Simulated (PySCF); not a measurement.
These are PySCF with ωB97X-D3(BJ)/def2-TZVP // PBE0-D3(BJ)/def2-SVP values and carry that method's errors. All species are isolated molecules in the gas phase. One relaxed conformer stands for a flexible species; it need not be the lowest. Excitations are Tamm–Dancoff values on a coarser integration grid. The basis has no diffuse functions, so Rydberg states are missing or too high.

Reference species (SMILES): `s1c(ccc1)-c1ccco1` (O–C–C–S torsion 180°) (neutral, multiplicity 1).

The HOMO–LUMO gap is 8.70 eV. The T1 excitation (TDA) is 2.91 eV and the S1 oscillator strength is 0.611.

After one change: the HOMO–LUMO gap falls by 0.83 eV; the T1 excitation (TDA) drops by 0.78 eV; the S1 oscillator strength falls by 0.226.

Problem. What was changed between the two runs? The new species is one of these.
(A) `c1c[nH]c(-c2cccs2)c1` (N–C–C–S torsion 0°)
(B) `C1=[CH][GaH][C](c2cccs2)=C1` (Ga–C–C–S torsion 180°)
(C) `C1=CCC(c2cccs2)=C1` (C–C–C–S torsion 0°)
(D) `O=S1(=O)C=CC=C1c1cccs1` (S–C–C–S torsion 180°)

Solution. D, `O=S1(=O)C=CC=C1c1cccs1` (S–C–C–S torsion 180°)
